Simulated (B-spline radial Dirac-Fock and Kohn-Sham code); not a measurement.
Calculated with a B-spline atomic structure program, using Dirac-Fock energy differences between relaxed states, corrected for Breit and QED terms. Correlation energy is missing from these numbers.

Question: Identify the element and charge state from the binding energies below (tabulated ground configuration; the least bound level is included).

| level | binding energy (eV) |
| --- | --- |
| 1s | 53708.4 |
| 2s | 11678.7 |
| 2p3/2 | 10557.7 |
| 3s | 4616.8 |
| 3p | 4354.6 |

Answer: Gd⁴⁹⁺: Z = 64 with 15 electrons, [Ne] 3s2 3p3. The hydrogen-like estimate √(E/Ry) = 62.8 for the K level lies 1.2 below Z (screening lowers it, relativity raises it); the outermost level, at 4354.6 eV, fixes the charge.

Question: An atom or ion in its tabulated ground configuration has these computed binding energies (the last is its least bound level). Which is it?

```tsv
level	binding energy (eV)
2s	27615.4
2p3/2	21783.6
3d5/2	6433.4
4s	3834.6
4p1/2	3650.0
4d5/2	2925.2
4f	2589.9
```

Answer: Bk⁴⁹⁺: Z = 97 with 48 electrons, [Kr] 4d10 4f2.

Question: An atom or ion in its tabulated ground configuration has these computed binding energies (the last is its least bound level). Which is it?

```
level  binding energy (eV)
    K             187270.7
   L1              42313.1
   L3              31566.2
   M3              12189.1
   M4              11500.0
   M5              11068.3
 N2,3               6570.2
```

Answer: Ds⁷⁷⁺: Z = 110 with 33 electrons, [Ar] 3d10 4s2 4p3. The hydrogen-like estimate √(E/Ry) = 117.3 for the K level lies 7.3 above Z (screening lowers it, relativity raises it); the outermost level, at 6570.2 eV, fixes the charge.
